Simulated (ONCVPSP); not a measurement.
# Ga: ONCV pseudisation with PBEsol, scalar-relativistic reference atom.

ONCVPSP 4.0.1 was run on this input:

```
# ATOM AND REFERENCE CONFIGURATION
# atsym  z   nc   nv     iexc    psfile
  Ga 31.00    4    4  -116133      upf
#
#   n    l    f
    1    0    2.00
    2    0    2.00
    2    1    6.00
    3    0    2.00
    3    1    6.00
    3    2   10.00
    4    0    2.00
    4    1    1.00
#
# PSEUDOPOTENTIAL AND OPTIMIZATION
# lmax
    2
#
#   l,   rc,      ep,       ncon, nbas, qcut
    0    1.80    0.00    4    7    4.70
    1    1.30    0.00    4    7   12.30
    2    1.10    0.00    4    9   17.20
#
# LOCAL POTENTIAL
# lloc, lpopt,  rc(5),   dvloc0
    2    5    1.10    0.00
#
# VANDERBILT-KLEINMAN-BYLANDER PROJECTORs
# l, nproj, debl
    0    2    1.80
    1    2    1.40
    2    0    3.80
#
# MODEL CORE CHARGE
# icmod, fcfact, rcfact
    3    4.25    1.75
#
# LOG DERIVATIVE ANALYSIS
# epsh1, epsh2, depsh
   -5.00    5.00    0.04
#
# OUTPUT GRID
# rlmax, drl
    6.00    0.01
#
# TEST CONFIGURATIONS
# ncnf
    4
# nvcnf
#   n    l    f
    4
    3    1    6.00
    3    2   10.00
    4    0    2.00
    4    1    0.00
#
    4
    3    1    6.00
    3    2   10.00
    4    0    1.00
    4    1    0.00
#
    4
    3    1    6.00
    3    2   10.00
    4    0    0.00
    4    1    0.00
#
    4
    3    1    6.00
    3    2    9.00
    4    0    0.00
    4    1    0.00
#
```

Command:

```bash
oncvpsp.x < Ga.dat > Ga.out
```

The program printed (shortened: citation, most of the input echo, consistency checks and plot data are left out):

```
ONCVPSP  (Optimized Norm-Conservinng Vanderbilt PSeudopotential)
scalar-relativistic version 4.0.1

#   n    l    f        energy (Ha)
    1    0    2.00    -3.7561965E+02
    2    0    2.00    -4.6348649E+01
    2    1    6.00    -4.0359209E+01
    3    0    2.00    -5.4307204E+00
    3    1    6.00    -3.6264969E+00
    3    2   10.00    -7.0419174E-01
    4    0    2.00    -3.2937413E-01
    4    1    1.00    -9.4479440E-02

Reference configufation results
  iterations    32
  all-electron total energy (Ha)   -1.94245904D+03

Begin loop to  construct optimized pseudo wave functions
and semi-local pseudopoentials for all angular momenta

   Wellstate for l =  0  n =  6
     eigenvalue =   1.4706
     asymptotic potential =   1.9706
     half-point radius =  4.6097

Calculating optimized projector #   1

 for l=   0

    Fraction of norm inside rc  0.301734
    Optimizing pswf for qcut=   4.70 a_B^-1,  ecut=  11.04 Ha
    Residual kinetic energy error=  3.61D-05 Ha
 ERROR pspot:  first pseudo wave function has node,          program will stop
 ERROR pspot: try changing psp parameters for this l
```

The run stopped because the optimised pseudo-wave of the first projector has a node, so the radial equation cannot be inverted for a potential.

The run took about 0.28 s on one core of a shared server CPU.
